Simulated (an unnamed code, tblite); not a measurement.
Spin states of W(SMe2)(CO)5 (C7H6O5SW), formally d⁶, each relaxed with PBE-D4/def2-SVP in the unnamed code. Electronic energies in the gas phase.

In the def2 sets W takes a core potential; there is no spin–orbit coupling. The xTB rows come from tblite. Correlated methods freeze 17 core orbitals; core or outer-core shells of W are correlated, in sets that lack core-valence functions.

Singlet geometry:

```xyz
20

W    -0.910   -0.716   -0.484
S     1.152   -0.106    0.982
C     0.708    1.382    1.941
C     2.403    0.627   -0.126
H     0.322    2.176    1.273
H     1.595    1.737    2.501
H    -0.083    1.082    2.652
H     1.961    1.444   -0.727
H     3.255    0.998    0.476
H     2.749   -0.181   -0.797
C    -2.501   -1.188   -1.611
O    -3.426   -1.450   -2.271
C    -0.848   -2.651    0.244
O    -0.825   -3.741    0.643
C    -0.938    1.216   -1.187
O    -0.934    2.315   -1.573
C     0.338   -1.273   -2.027
O     1.039   -1.590   -2.900
C    -2.171   -0.189    1.060
O    -2.886    0.106    1.929
```

Triplet geometry (Cs within 0.1 Å):

```csv
atom,x (Å),y (Å),z (Å)
W1,0.5923,-1.2173,-1.2842
S2,-0.5081,0.3324,1.7245
C3,-2.0451,1.1714,1.2459
C4,0.6047,1.7554,1.9043
H5,-1.8898,1.7964,0.3443
H6,-2.4253,1.7959,2.0790
H7,-2.7844,0.3801,1.0177
H8,0.6350,2.3535,0.9722
H9,0.2891,2.3935,2.7538
H10,1.6135,1.3491,2.1095
C11,1.2162,-2.0788,-3.0235
O12,1.5725,-2.5698,-4.0179
C13,0.4468,-2.3920,0.3801
O14,0.3740,-3.0886,1.3113
C15,0.1633,0.7627,-1.3524
O16,-0.0751,1.9067,-1.4319
C17,2.5232,-0.7439,-0.7380
O18,3.5948,-0.4533,-0.3927
C19,-1.3851,-1.6245,-1.7025
O20,-2.5127,-1.8291,-1.8996
```

Only these spin states were relaxed. A quintet, which d6 allows, wasn't run and may lie lower. The triplet has other bonds than the singlet, so the gap mixes isomer and spin.

Second-order perturbation terms are unreliable where d shells bring near-degenerate states, and here MP2/def2-SVP lies more than 0.4 eV from the median of the functionals without such a term.

| level | triplet − singlet (kcal/mol) | lowest of these | remarks |
| --- | --- | --- | --- |
| GFN1-xTB | 69.2 | singlet | – |
| GFN2-xTB | 56.5 | singlet | – |
| HF/def2-SVP | 41.9 | singlet | test for broken spin undecided (singlet) |
| PBE-D4/def2-SVP | 53.3 | singlet | – |
| PBE0-D4/def2-SVP | 55.3 | singlet | – |
| MP2/def2-SVP | 72.4 | singlet | test for broken spin undecided (singlet) |

| state | donor atoms | mean metal–ligand distance (Å) | range (Å) | Mulliken spin on the metal (PBE0) |
| --- | --- | --- | --- | --- |
| singlet | 6 | 2.143 | 2.01–2.60 | 0 |
| triplet | 5 | 2.046 | 2.03–2.06 | 1.00 |

⟨S²⟩ at PBE0-D4/def2-TZVP: singlet 0.00 (pure 0.00).

The xTB methods have no spin-polarisation term.

Wall times with 20 atoms in the input: PBE-D4/def2-SVP single point in the unnamed code (2 runs), 7 to 14 s each on 4 threads; PBE0-D4/def2-SVP single point in the unnamed code (2 runs), 12 to 14 s each on 4 threads; MP2/def2-SVP single point in the unnamed code (2 runs), 12 to 26 s each on 4 threads; PBE-D4/def2-SVP relaxation in the unnamed code (2 runs), 36 s to 2.2 min each on 4 threads. They ran on Arm Neoverse V2. Each time covers all that its run computed. The hosts were shared with other jobs. The unnamed code was a development build.
